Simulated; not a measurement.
Reactions of C8H18O (`CCCCCCCCO`).

Program: an electronic-structure code. Geometries: PBE0-D4/def2-TZVP. ΔE: electronic, gas phase. CCSD(T)/CBS adds triple-zeta CCSD(T) − MP2 to the extrapolated MP2 energy (def2 sets, frozen cores). This one scheme is used for every species. Functionals use def2-TZVPP. For Ge outer-core shells are correlated without core-valence functions, which leaves a few kJ/mol of doubt a bond. Scalar relativity is left out up to krypton. One conformer a species, not always the lowest.

```csv
reaction,CCSD(T)/CBS(def2) (kcal/mol)
`CCCCCCCCO` + H₂O → `CCCCCO` + `CCCO`,9.6
`CCCCCCCCO` + `[NH2][GeH3]` → `OC[NH][GeH3]` + `CCCCCCC`,0.4
`CCCCCCCCO` + `C=O` → `CCCC=O` + `CCCCCO`,-10.7
`CCCCCCCCO` + `CCCC` → `CCCCCCCCCCO` + ethane,-1.3
`CCCCCCCCO` + acetonitrile → `CCCCCCCCCC#N` + H₂O,-10.1
`CCCCCCCCO` + H₂O → `CCCCCCCO` + CH₃OH,?
`CCCCCCCCO` + H₂ → `CCCCCCCC` + H₂O,-28.0
`CCCCCCCCO` + H₂ → `CCCCCCCO` + CH₄,-18.0
`CCCCCCCCO` + H–F → `CCCF` + `CCCCCO`,?
`CCCCCCCCO` + `C=CC(=O)O` → `C=CC(=O)OCCCC` + `CCCCO`,?
```

Problem. Fill in the missing values. (Best estimate.)

Solution. The program gave: `CCCCCCCCO` + H₂O → `CCCCCCCO` + CH₃OH: +12.7 kcal/mol; `CCCCCCCCO` + H–F → `CCCF` + `CCCCCO`: +7.9 kcal/mol; `CCCCCCCCO` + `C=CC(=O)O` → `C=CC(=O)OCCCC` + `CCCCO`: +4.7 kcal/mol.

Largest T1 diagnostic: 0.015, for `C=O`.

Wall times of runs on species here: PBE0-D4/def2-TZVP vibrational analysis (14 runs), 0.15 s to 3.7 min each. They ran on 2 to 4 threads of various AMD EPYC, Arm Neoverse and Intel Xeon processors (where recorded). Some shared hosts; development build.
